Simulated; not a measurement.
Reactions of CH6Cl2Si2, SMILES `[SiH3]C([SiH3])(Cl)Cl`.

Calculated with an electronic-structure code (gas phase, PBE0-D4/def2-TZVP geometries, no zero-point term in ΔE). CBS: MP2 limit from def2 TZ/QZ plus the TZ coupled-cluster correction, frozen cores. This one scheme is used for every species. def2 core potentials past Kr. For Te outer-core shells are correlated without core-valence functions, which leaves a few kJ/mol of doubt a bond. Each species was taken in one conformer, which may not be the lowest.

Task: Order these by ΔE at CCSD(T)/CBS, lowest first. (Best estimate.)
A. `[SiH3]C([SiH3])(Cl)Cl` + `BOC=C` → `BOC(=C)[SiH3]` + `[SiH3]C(Cl)Cl`
B. `[SiH3]C([SiH3])(Cl)Cl` + `O[SiH](O)[SiH3]` → `O[SiH]([SiH3])O[SiH3]` + `[SiH3]C(Cl)Cl`
C. `[SiH3]C([SiH3])(Cl)Cl` → `[SiH3]C(Cl)Cl` + `[SiH2]`
D. `[SiH3]C([SiH3])(Cl)Cl` + `C=C(N)[SiH3]` → `C=C(N)[SiH2][SiH3]` + `[SiH3]C(Cl)Cl`
E. `[SiH3]C([SiH3])(Cl)Cl` + `OB[SiH3]` → `[SiH3]BO[SiH3]` + `[SiH3]C(Cl)Cl`
F. `[SiH3]C([SiH3])(Cl)Cl` + `N=CCl` → `[SiH3]/N=C/Cl` + `[SiH3]C(Cl)Cl`
G. `[SiH3]C([SiH3])(Cl)Cl` + H₂Te → `[SiH3]C(Cl)(Cl)[TeH]` + SiH₄

Result: B (-1.06 eV), E (-0.85 eV), F (-0.48 eV), D (-0.03 eV), A (+0.08 eV), G (+0.33 eV), C (+2.43 eV).

Largest T1 diagnostic: 0.014, for `OB[SiH3]`.

Wall times of runs on species here: PBE0-D4/def2-TZVP vibrational analysis (14 runs), 0.9 s to 4.6 min each. They ran on 2 to 4 threads of various AMD EPYC, Arm Neoverse and Intel Xeon processors (where recorded), plus one NVIDIA H100 GPU for 2 of the runs. Some shared hosts and GPUs; development build.
